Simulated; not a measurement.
Cost and result up the ladder for fac-MnBr3(py)3 (C₁₅H₁₅Br₃MnN₃) (37 atoms). The state is a quintet with charge 0. Geometry: r2SCAN-D4/def2-SVP.

| atom | x (Å) | y (Å) | z (Å) |
| --- | --- | --- | --- |
| Br1 | -0.963 | -3.313 | 1.672 |
| Br2 | -2.154 | -2.513 | -1.588 |
| Br3 | 1.316 | -3.449 | -1.522 |
| C4 | 0.643 | 0.943 | -1.182 |
| C5 | 1.073 | 1.952 | -2.041 |
| C6 | 1.138 | 1.680 | -3.410 |
| C7 | 0.770 | 0.411 | -3.860 |
| C8 | 0.359 | -0.546 | -2.930 |
| C9 | 1.141 | -0.749 | 2.201 |
| C10 | 2.158 | -0.183 | 2.968 |
| C11 | 3.436 | -0.073 | 2.417 |
| C12 | 3.645 | -0.532 | 1.116 |
| C13 | 2.574 | -1.076 | 0.409 |
| C14 | -2.422 | 0.666 | -0.279 |
| C15 | -3.529 | 1.462 | 0.010 |
| C16 | -4.069 | 1.419 | 1.298 |
| C17 | -3.479 | 0.570 | 2.235 |
| C18 | -2.371 | -0.188 | 1.851 |
| Mn19 | -0.270 | -1.953 | -0.231 |
| N20 | 0.298 | -0.280 | -1.615 |
| N21 | 1.345 | -1.179 | 0.945 |
| N22 | -1.834 | -0.135 | 0.623 |
| H23 | 0.559 | 1.117 | -0.104 |
| H24 | 1.347 | 2.930 | -1.639 |
| H25 | 1.469 | 2.447 | -4.115 |
| H26 | 0.801 | 0.151 | -4.921 |
| H27 | 0.077 | -1.561 | -3.224 |
| H28 | 0.138 | -0.895 | 2.603 |
| H29 | 1.942 | 0.150 | 3.985 |
| H30 | 4.258 | 0.356 | 2.997 |
| H31 | 4.628 | -0.481 | 0.642 |
| H32 | 2.684 | -1.480 | -0.604 |
| H33 | -2.006 | 0.649 | -1.291 |
| H34 | -3.965 | 2.091 | -0.770 |
| H35 | -4.942 | 2.024 | 1.560 |
| H36 | -3.873 | 0.478 | 3.250 |
| H37 | -1.923 | -0.911 | 2.542 |

The program on 2 threads of AMD EPYC 7R13 on a shared host and a share (18 GiB) of an NVIDIA H100 80GB HBM3. Times are rough, and most runs start from the orbitals of an earlier one. No level here is sound enough to serve as a yardstick. Binding counts from free atoms at the same level (Br doublet, C triplet, Mn sextet, N quartet, H doublet; other spins of the atoms weren't run), without zero-point energy or a counterpoise term.

Single mean-field runs in def2-SVP, def2-TZVP are fitted with def2-universal-jkfit. No other spin state of charge 0 was run. Another isomer (quintet) lies 0.56 eV lower at PBE0-D4/def2-TZVP; other spin states weren't run for this one.

Run but left out: HF/STO-3G, MP2/def2-SVP (⟨S²⟩ 8.10 to 8.81, where a pure state has 6.00).

```tsv
level	functions	wall time	binding energy per atom (eV)	remarks
PBE0-D4/def2-SVP	454	7 s	4.81	spin-contaminated (⟨S²⟩ 6.21)
PBE-D4/def2-SVP	454	8 s	4.96	–
PBE0-D4/def2-TZVP	837	9.1 s	4.74	spin-contaminated (⟨S²⟩ 6.19)
r2SCAN-D4/def2-TZVP	837	11 s	4.71	spin-contaminated (⟨S²⟩ 6.14)
PBE-D4/def2-TZVP (with forces)	837	11 s	4.88	–
r2SCANh-D4/def2-TZVP	837	14 s	4.67	spin-contaminated (⟨S²⟩ 6.18)
```
